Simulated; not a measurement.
Geometry (Å), basis def2-TZVPD:
```xyz
2

Mg     0.00000     0.00000    -1.83057
Mg     0.00000     0.00000     1.83057
```

Output of a run of the program:

```
Functional definition: LC-wPBE
integrals: 0.02 GiB planned
616 factors; their error is unknown
integrals: 0.05 GiB planned
278 factors; integrals over basis functions are off by at most 4.0e-5 eV
mean field: 0.16 GiB planned
mean field evaluation 1: about -10883.6230 eV, gradient 3.3e0 eV
mean field evaluation 2: about -10883.6438 eV, gradient 1.6e0 eV
mean field evaluation 4: about -10883.6466 eV, gradient 2.0e-1 eV
mean field evaluation 8: about -10883.6268 eV, gradient 1.2e-2 eV
mean field -10883.62675879 eV, -399.9659061983 hartree, gradient 8.0e-5 eV, S^2 0.000000; 0 other end points of the search recorded, 0 dependent functions left out
the calculation of the forces begins
reference -10883.62675879 eV, -399.9659061985 hartree; 12, 12 occupied and 58, 58 virtual orbitals, 616 factors
Total energy: -10883.62675879 eV, -399.9659061985 hartree
Atom 0 at    -0.000000    -0.000000    -1.830566 Å, force     0.000000    -0.000000    -0.055645 eV/Å
Atom 1 at     0.000000     0.000000     1.830566 Å, force    -0.000000     0.000000     0.055645 eV/Å
Dipole moment:     0.000000     0.000000     0.000000 e Å
```

Question: Write an input that produces this run.

Answer: Several could match; the one computed here: 
Input:
```yaml
crystal:
  periodic: [false, false, false]
  atoms:
    - {symbol: Mg, position_ang: [-0.00000000, -0.00000000, -1.83056583]}
    - {symbol: Mg, position_ang: [0.00000000, 0.00000000, 1.83056583]}
basis:
  gaussian:
    orbitals: def2-TZVPD
hamiltonian:
  xc: {name: LC-wPBE}
output: {forces: true}
```
